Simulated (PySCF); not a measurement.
Be(Me)(NMe2) (C₃H₉BeN), SMILES [CH3][Be][N](C)C. Heavy atoms are numbered as in [Be:1]([CH3:2])[N:6]([CH3:7])[CH3:8]. Hydrogens are named by the atom that carries them.

Geometry optimised at ωB97X-D3(BJ)/def2-SVP. The structure was generated by enumeration; whether it is a known compound was not checked. One conformer was computed; it need not be the lowest.

All values below come from HF/def2-TZVP (PySCF).

ESP charges are fitted to the potential on shells at 1.4 to 2.0 van der Waals radii. Atomic charges (e), one atom of each kind:

```tsv
atom	meta-Löwdin	Mulliken	Löwdin	ESP fit	IAO
Be1	1.29	0.36	0.17	(withheld)	1.48
C2 (CH3)	-0.89	-0.55	-0.49	-0.83	-1.04
H on C2	0.09	0.10	0.12	(withheld)	0.12
N6	-0.84	-0.21	-0.08	(withheld)	-0.97
C7 (CH3)	-0.15	-0.24	-0.30	-0.61	-0.21
H on C7	0.07	0.09	0.10	0.19	0.09
```

**Question.** Complete the blanks. (An estimate is asked for; the answer gives what the named calculation found.)

**Answer.** 
- Be1, ESP fit: 0.70
- H on C2, ESP fit: 0.15
- N6, ESP fit: -0.21
